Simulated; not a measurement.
Reactions of CH9BSiSn, SMILES `C[B]([SiH3])[SnH3]`.

Program: an electronic-structure code. Geometries: PBE0-D4/def2-TZVP. ΔE: electronic, gas phase. CCSD(T)/CBS is the MP2 limit (def2-TZVPP, def2-QZVPP) plus CCSD(T) − MP2 in def2-TZVPP, frozen cores. This one scheme is used for every species, atoms too. Double bonds are as drawn, so ΔE can hold a change between cis and trans. DFT in def2-TZVPP. B3LYP here is the variant with VWN-RPA as its local correlation; programs differ in this. Open shells (•) are unrestricted, without spin–orbit coupling. Spin–orbit coupling would lower the free atoms: a little for B, C, Si; strongly for Sn. Elements past krypton have def2 core potentials. Bonds to As, Br, Sn are less sure, by a few kJ/mol each and by 10 to 20 or more in all where they break to atoms, as the def2 sets lack core-valence functions. Scalar relativity is left out up to krypton. Each species was taken in one conformer, which may not be the lowest.

```tsv
reaction	ωB97X-V (kcal/mol)	PBE0-D4 (kcal/mol)	B3LYP-D4 (kcal/mol)	B2PLYP (kcal/mol)
`C[B]([SiH3])[SnH3]` + `C/C=C(/C)F` → `C/C=C(\F)[SiH3]` + `C[B](C)[SnH3]`	-8.5	-7.4	-9.1	-9.5
`C[B]([SiH3])[SnH3]` + `CC[AsH]C` → `C[AsH]C[SiH3]` + `C[B](C)[SnH3]`	-16.0	-15.4	-16.1	-16.7
`C[B]([SiH3])[SnH3]` + `CNCF` → `CB(F)[SiH3]` + `CN[CH2][SnH3]`	-37.3	-36.0	-37.3	-38.9
`C[B]([SiH3])[SnH3]` + trifluoromethane → `F[C](F)(F)[SnH3]` + `CB[SiH3]`	9.2	12.0	9.8	10.0
`C[B]([SiH3])[SnH3]` + BH₃ → `B[B]([SiH3])[SnH3]` + CH₄	-9.6	-13.1	-11.3	-10.6
`C[B]([SiH3])[SnH3]` + `CC([SiH3])BCl` → `C[CH]([SiH3])[SnH3]` + `CB([SiH3])BCl`	9.2	9.8	8.9	9.2
`C[B]([SiH3])[SnH3]` + `F[SiH3]` → `[SiH3][SnH3]` + `CB(F)[SiH3]`	-12.6	-13.9	-12.4	-12.0
`C[B]([SiH3])[SnH3]` → B• + C• + 9 H• + Si• + Sn•	950.7	939.6	944.3	929.9
`C[B]([SiH3])[SnH3]` + `OCF` → `CB(O)[SiH3]` + `F[CH2][SnH3]`	-35.4	-33.9	-36.0	-36.9
`C[B]([SiH3])[SnH3]` + `ClBBr` → `[Br][SnH3]` + `CB([SiH3])BCl`	-7.4	-6.4	-7.5	-6.5
```

Q: Give the CCSD(T)/CBS values in the same order. (Estimate.)

A: Computed: -8.9, -16.2, -38.4, 11.9, -10.6, 9.3, -9.7, 945.1, -35.3, -5.1 kcal/mol.

Largest T1 diagnostic: 0.016, for `B[B]([SiH3])[SnH3]`.

Wall-clock times of runs on species here (4 to 14 atoms): PBE0-D4/def2-TZVPP single point (25 runs), 0.25 to 6 s each on 2 to 4 threads, plus one NVIDIA H100 GPU for one of the runs; wB97X-V/def2-TZVPP single point (25 runs), 0.75 to 13 s each on 2 to 4 threads, plus one NVIDIA H100 GPU for one of the runs; MP2/def2-QZVPP single point (21 runs), 3.7 to 58 s each on 2 to 4 threads, plus one NVIDIA H100 GPU for one of the runs; PBE0-D4/def2-TZVP vibrational analysis (19 runs), 1.7 s to 4 min each on 2 to 4 threads. They ran on various AMD EPYC, Arm Neoverse and Intel Xeon processors (where recorded). Some hosts and some GPUs were shared with other jobs. The program was a development build.
